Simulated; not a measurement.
All-electron atom: Cf4+ in [Hg] 5f9 6p5 (not the ground configuration). Calculated with a radial shooting solver on a logarithmic mesh with Libxc functionals: scalar-relativistic Kohn-Sham, HCTH/407, spin-unpolarised, spherical densities, finite nucleus; Fermi nuclear charge, rms radius 5.84 fm (estimated from 0.836 A^(1/3) + 0.57 fm).

Normalised radial functions P(r) = r R(r), r in bohr:

```
   r/bohr * 6d (the largest magnitude, 0.749, reaches the edge; | marks zero)
 0.002061                             *
 0.003279                             *
 0.005214                             *
 0.008227                             *
  0.01308                             *
  0.02081                             |*
   0.0331                             |  *
  0.05264                             |    *
  0.08372                             |     *
   0.1331                             |*
   0.2118                     *       |
   0.3368                          *  |
   0.5356                             |           *
   0.8451                             |    *
    1.344         *                   |
    2.138  *                          |
      3.4                *            |
    5.407                           * |
    8.599                             *
```

6d (empty): eigenvalue -34.544 eV, 3 radial nodes at r = 0.142, 0.372, 0.929 bohr, <r> = 2.17 bohr, 90 % of the charge inside 3.16 bohr.

Timing: the run behind this took 0.27 s (wall time) on one thread of Arm Neoverse N1. The host was shared, so the time is rough.
